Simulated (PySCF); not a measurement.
An EPR job, as run on `FC(F)(F)C[CH]Br` [radical].

Computed with PySCF, UKS B3LYP, def2-TZVP with a decontracted core on Br, pcH-1 on C F H, non-relativistic, mean-field spin-orbit, GIAO.

Input of the driver that calls PySCF (job settings, then Cartesian coordinates in Å):

```
{"job": {"kind": "epr", "basis": "pcH-1"}, "charge": 0, "multiplicity": 2}
F     -2.0693    -0.6737    -0.6836
C     -1.1266     0.0321    -0.0430
F     -1.2473     1.2991    -0.4501
F     -1.4429     0.0089     1.2586
C      0.2748    -0.5364    -0.3043
C      1.3225     0.2002     0.4357
Br     2.2677     1.5643    -0.3804
H      0.2409    -1.5829     0.0172
H      0.4400    -0.4922    -1.3827
H      1.3492     0.1853     1.5101
```

The driver printed:

```
UKS, coarse grid
  cycle   1  E = -2989.66589782  |g| = 1.69e+00
  cycle   2  E = -2989.50345731  |g| = 1.16e+00
  cycle   3  E = -2989.74034790  |g| = 5.69e-01
  cycle   4  E = -2989.83218177  |g| = 8.80e-02
  cycle   5  E = -2989.83357394  |g| = 1.60e-02
  cycle   6  E = -2989.83365599  |g| = 4.86e-03
  cycle   7  E = -2989.83366727  |g| = 1.30e-03
  cycle   8  E = -2989.83366877  |g| = 8.41e-04
UKS, final grid
  cycle   1  E = -2989.83372603  |g| = 1.23e-03
  cycle   2  E = -2989.83372472  |g| = 2.05e-03
  cycle   3  E = -2989.83372677  |g| = 1.08e-04
  cycle   4  E = -2989.83372677  |g| = 4.53e-05
  cycle   5  E = -2989.83372677  |g| = 2.13e-05
E = -2989.83372677 Eh   <S^2> = 0.7546 (exact 0.7500)
g shifts (ppm)      1          2          3
  rmc          -184       -184       -184
  gc             -8         40         37
  oz_so       -3721      24425      27914
  total       -3912      24281      27767
hyperfine (MHz)  atom isotope    a_iso     a_fc   dipolar eigenvalues
    0   19F      15.63      15.65    -15.50    -14.64     30.14
    1   13C      89.55      89.58     -5.97     -5.22     11.19
    2   19F      -1.27      -1.38     -7.77     -2.63     10.40
    3   19F       0.31       0.30     -5.91      0.28      5.63
    4   13C     -26.03     -26.14     -1.79     -0.80      2.60
    5   13C     145.13     142.03    -79.40    -78.14    157.54
    6  79Br       7.68      15.14   -161.52    -94.21    255.74
    7    1H      55.56      55.53     -5.18     -4.42      9.60
    8    1H      12.89      12.78     -4.74     -3.99      8.73
    9    1H     -55.40     -56.00    -36.16     -2.42     38.58
```

Atoms in this output count from 0. The g shifts stand along the tensor's principal axes 1 to 3: rmc is the relativistic mass correction, gc the gauge correction, oz_so the orbital-Zeeman/spin–orbit term. a_fc is the Fermi-contact part of a_iso, which also holds a spin–orbit part where one was computed. The run used 266 basis functions and 13 SCF iterations in all.

Time: 2.3 min (with the writing of density and orbital grids); peak memory 1.1 GiB. Hardware: one thread, Arm Neoverse V1 (aarch64), shared host with 32 logical CPUs at a one-minute load of 24.

Task: Where does the spin sit (Mulliken spin populations, atoms from 0)?

Result: 5 C +0.94, 6 Br +0.09, 4 C -0.07, 1 C +0.04, 9 H -0.04, 7 H +0.02, 8 H +0.01. Over all atoms they add up to 1.

One conformer (not necessarily the lowest) at the GFN2-xTB geometry, without solvent, vibrations or thermal averaging. Scalar relativity, which matters for contact couplings of copper and heavier atoms, is left out.
Labels such as C1 count atoms from 1, the log's own numbers from 0.
